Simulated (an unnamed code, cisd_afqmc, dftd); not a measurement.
System: SiO$_{2}$, charge 0, singlet. SiO2 (dioxosilane, SMILES O=[Si]=O).
B3LYP-D3(BJ)/def2-TZVP minimum from the unnamed code:
```
Si
O 1 1.5101
O 1 1.5101 2 180.00
```
Charge 0, spin multiplicity 1.

Property: enthalpy of formation at 298 K (by atomisation, with harmonic B3LYP-D3(BJ) thermal terms and the atoms' measured values of the G2/97 table; no spin-orbit terms), in kcal/mol. UHF or UKS for unpaired electrons; spin-orbit terms are left out. Cores are frozen in correlated methods. Rows without X2C or -DK are non-relativistic. AFQMC/CISD: phaseless, guided by CISD from CCSD amplitudes; bars are statistical, one sigma. Outlying blocks are dropped, and bars are widened where a walk drifts. Over all cases where full CI ran beside it in this data, AFQMC minus full CI had a median of +0.1 mEh and passed +0.4 mEh in a tenth of the cases. CBS(X,Y): correlation extrapolated as X^-3, Hartree-Fock from the larger set (Q,5: extrapolated as (X+1)exp(-9√X)). A bracket is a step between two methods taken in the basis named. Functionals run without relativity, which enters their misses. '+ core + X2C': CCSD(T) terms for core correlation (cc-pwCVTZ, 1s frozen past Ne) and scalar relativity (cc-pVTZ-DK). The T1 diagnostic of O2Si (O=[Si]=O, singlet) reaches 0.027 in the sets run.

```csv
level,program,enthalpy of formation at 298 K (kcal/mol),difference against the last row
"HF/CBS(cc-pV(Q+d)Z,cc-pV(5+d)Z)",unnamed code,72.5,141.8
PBE0-D3(BJ)/def2-TZVPD,unnamed code + dftd3,-56.3,13.0
PBE0-D4/def2-TZVPD,unnamed code + dftd4,-56.4,12.9
CAM-B3LYP-D4/def2-TZVPD,unnamed code + dftd4,-62.0,7.3
"MP2/CBS(cc-pV(T+d)Z,cc-pV(Q+d)Z)",unnamed code,-95.0,-25.7
CCSD/cc-pV(Q+d)Z,unnamed code,-48.4,20.9
CCSD(T)/cc-pV(Q+d)Z,unnamed code,-62.3,7.0
CCSDTQ/cc-pV(D+d)Z,unnamed code,-20.8,48.5
AFQMC/CISD/cc-pV(T+d)Z,cisd_afqmc,-54.3 ± 0.3,15.0
"CCSD(T)/CBS(cc-pV(Q+d)Z,cc-pV(5+d)Z) + [AFQMC/CISD - CCSD(T)]/cc-pV(T+d)Z + core + X2C",unnamed code + cisd_afqmc,-70.0 ± 0.3,-0.7
"CCSD(T)/CBS(cc-pV(Q+d)Z,cc-pV(5+d)Z) + [CCSDT(Q) - CCSD(T)]/cc-pV(T+d)Z + [CCSDTQ - CCSDT(Q)]/cc-pV(D+d)Z + core + X2C",unnamed code,-69.3,0.0
```
